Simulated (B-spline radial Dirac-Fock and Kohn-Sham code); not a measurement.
Electron momentum distribution of Db⁷⁷⁺: Compton profiles

System: the Db⁷⁷⁺ ion in the configuration [Ar] 3d10 (predicted ground configuration).

The computed values come from a radial finite-basis atomic code: the impulse approximation on configuration-average Dirac-Fock orbitals. pz is in atomic units of momentum; subshell profiles are per electron, for a selection of subshells; open shells are spread over both j values by their weights.

```
 pz   J total   J 2s1/2   J 2p3/2   J 3s1/2   J 3d5/2
  0    0.5976    0.0215    0.0130    0.0461    0.0206
1.3    0.5958    0.0215    0.0130    0.0453    0.0206
1.8    0.5942    0.0214    0.0130    0.0445    0.0206
2.6    0.5905    0.0212    0.0130    0.0429    0.0206
3.8    0.5822    0.0209    0.0130    0.0396    0.0205
5.5    0.5650    0.0203    0.0130    0.0337    0.0205
7.9    0.5297    0.0190    0.0129    0.0243    0.0204
 11    0.4682    0.0170    0.0127    0.0138    0.0196
 16    0.3526    0.0132    0.0121   0.00524    0.0165
 23    0.2161   0.00803    0.0104   0.00368   0.00994
 34    0.1014   0.00289   0.00675   0.00250   0.00303
 48   0.04469  0.000782   0.00318  0.000602  0.000568
 70   0.01671  0.000492  0.000851  0.000115  5.10e-05
100  0.006614  0.000403  0.000159  0.000102  3.53e-06
```

J(0) = 0.5976. The 3d5/2 subshell gives the largest part, 21 %.

Mean momentum ⟨p⟩ by subshell (a.u.): 1s1/2 148, 2s1/2 52.5, 2p1/2 67.2, 2p3/2 48.6, 3s1/2 25.8, 3p1/2 30.5, 3p3/2 25.2, 3d3/2 30.0, 3d5/2 28.6.
